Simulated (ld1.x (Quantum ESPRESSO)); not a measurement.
Pseudopotential generation for cobalt (Co): ultrasoft, PBE, fully relativistic.

```
Element                 : Co
Generator               : ld1.x (Quantum ESPRESSO) 7.5
Type                    : ultrasoft
Functional              : PBE
Relativity              : fully relativistic
Frozen core             : [Ne] 3s2
Valence charge          : 15
Reference configuration : 3p6 3d7 4s2 4p0
Partial waves           : 4s (bound): rcut 1.50, rcutus 1.80 bohr; 4s channel at 0.35 Ry: rcut 1.50, rcutus 1.80 bohr; 3p (bound): rcut 1.40, rcutus 1.55 bohr; 4p (bound, empty): rcut 1.40, rcutus 1.55 bohr; 3d (bound): rcut 1.55, rcutus 1.85 bohr; 3d channel at 1.55 Ry: rcut 1.55, rcutus 1.85 bohr
Local potential         : all-electron potential smoothed inside 1.20 bohr (lloc = -1)
Core correction         : Bessel-smoothed model core inside 0.85 bohr
Augmentation charge     : PSQ, radius 1.55 bohr
```

Open shells are filled in proportion to 2j + 1 (rel_dist='average').

All-electron outer shells of the reference configuration (PBE, scalar-relativistic, ld1.x):

| shell | level (eV) | outermost node (bohr) | outermost maximum (bohr) |
| --- | --- | --- | --- |
| 2p | -769.94 | – | 0.17 |
| 3s | -102.40 | 0.31 | 0.66 |
| 3p | -65.64 | 0.28 | 0.68 |
| 3d | -8.20 | – | 0.66 |
| 4s | -5.47 | 0.96 | 2.32 |
| 4p | -1.28 | 1.05 | 3.25 |

(1) Does the generator finish with these settings?

## Answers

(1) No. ld1.x (Quantum ESPRESSO) 7.5 stopped with "run_pseudo: Errors in PS-KS equation": the pseudo-atom solver did not find the valence states with the expected number of nodes, which is the usual sign of a ghost state. Before that it printed "Warning: n=1, l=0 expected 0 nodes, found 1".

Run time: the calculation behind this lasted 0.76 s of wall time on one thread (processor not recorded).
